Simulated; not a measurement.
A set of 12 reactions (substitution), with CCSD(T)/CBS values in kJ/mol:

```
                                                                        reaction     ΔE
                                          `CC#C[SiH3]` + CH₃OH → `CC#COC` + SiH₄  131.7
                                                `SCCCS` + CH₃SH → `CSCS` + `CCS`    1.0
                    `CC(Cl)=C(O)O` + `[AlH2][SeH]` → `C[Se][AlH2]` + `OC(O)=CCl`    7.3
                     `CCCCC(C)C` + `CO[SiH](S)Cl` → `CO[SiH](Cl)SC` + `CCCC(C)C`   12.1
`C/N=C\F` + `[CH3][Ge]([NH2])([OH])[Cl]` → `C[O][Ge]([CH3])([NH2])[Cl]` + `N=CF`   36.7
           `CBC([SiH3])Cl` + `O[SiH2][SiH3]` → `CO[SiH2][SiH3]` + `BC([SiH3])Cl`  105.8
                               `CCCC(C)CCC` + `CB(O)F` → `CCOB(C)F` + `CCCC(C)C`   40.2
                                  `OCCCO` + `[OH][SnH3]` → `OC[O][SnH3]` + `CCO`   19.5
            `CCCCC(C)C` + `[OH][In]([Cl])[Cl]` → `C[O][In]([Cl])[Cl]` + `CCCCCC`   71.8
                                                 `OCSP` + `NBO` → `OBNCO` + `PS`   11.2
                  `CCOCC` + `[NH2][Al]([F])[SH]` → `C[S][Al]([NH2])[F]` + `CCOC`   29.3
                                       `N=CCN` + `O[SiH3]` → `NCO[SiH3]` + `C=N`   48.1
```

Program: an electronic-structure code. Geometries: PBE0-D4/def2-TZVP. ΔE: electronic, gas phase. CCSD(T)/CBS is the MP2 limit (def2-TZVPP, def2-QZVPP) plus CCSD(T) − MP2 in def2-TZVPP, frozen cores. This one scheme is used for every species. Functionals use def2-TZVPP. B3LYP here is the variant with VWN-RPA as its local correlation; programs differ in this. Elements past krypton have def2 core potentials. For Ge, In, Se, Sn outer-core shells are correlated without core-valence functions, which leaves a few kJ/mol of doubt a bond. Scalar relativity is left out up to krypton. Each species was taken in one conformer, which may not be the lowest.

**Question.** Give the mean, mean absolute and largest difference (level minus CCSD(T)/CBS, kJ/mol) for: PBE-D4, r2SCAN-D4, PBE0-D4, B3LYP-D4, ωB97M-V, PBE, PBE0, HF/def2-TZVPP, CCSD/def2-TZVPP, CCSD(T)/def2-TZVPP, MP2/def2-QZVPP, SCS-MP2/def2-QZVPP, HF/CBS(def2), CCSD/CBS(def2). (Estimate.)

**Answer.** The calculation gave: 
```csv
level,mean,mean absolute,largest
PBE-D4,-4.2,5.4,-19.6
r2SCAN-D4,-2.5,3.6,-10.8
PBE0-D4,-2.4,3.0,-15.3
B3LYP-D4,-5.9,6.0,-14.8
ωB97M-V,-2.1,2.1,-10.3
PBE,-4.4,5.5,-19.8
PBE0,-2.5,3.4,-15.5
HF/def2-TZVPP,-7.0,8.7,-18.0
CCSD/def2-TZVPP,-1.3,3.5,-8.0
CCSD(T)/def2-TZVPP,-1.3,2.7,-5.6
MP2/def2-QZVPP,2.3,3.0,5.6
SCS-MP2/def2-QZVPP,-0.7,0.9,-3.7
HF/CBS(def2),-7.1,8.8,-18.3
CCSD/CBS(def2),-0.1,0.9,-3.1
```

The largest T1 diagnostic in the set is 0.015, for `C[O][In]([Cl])[Cl]` (customary mark 0.02).

CCSD(T)/CBS is a level of theory with its own doubt, and the functionals carry their triple-zeta basis error, so these figures describe this set and don't rank the functionals.

Wall-clock times of runs on species here (5 to 26 atoms): PBE-D4/def2-TZVPP single point (46 runs), 0.4 to 13 s each on 2 to 6 threads, plus one NVIDIA H100 GPU for 7 of the runs; r2SCAN-D4/def2-TZVPP single point (46 runs), 0.65 to 15 s each on 2 to 6 threads, plus one NVIDIA H100 GPU for 7 of the runs; PBE0-D4/def2-TZVP relaxation (46 runs), 2 to 86 s each on 2 to 6 threads, plus one NVIDIA H100 GPU for 10 of the runs; PBE0-D4/def2-TZVP vibrational analysis (33 runs), 7.5 s to 5.2 min each on 2 to 4 threads, plus one NVIDIA H100 GPU for one of the runs. They ran on various AMD EPYC, Arm Neoverse and Intel Xeon processors (where recorded). Some hosts and some GPUs were shared, so the times are rough. The program was a development build.
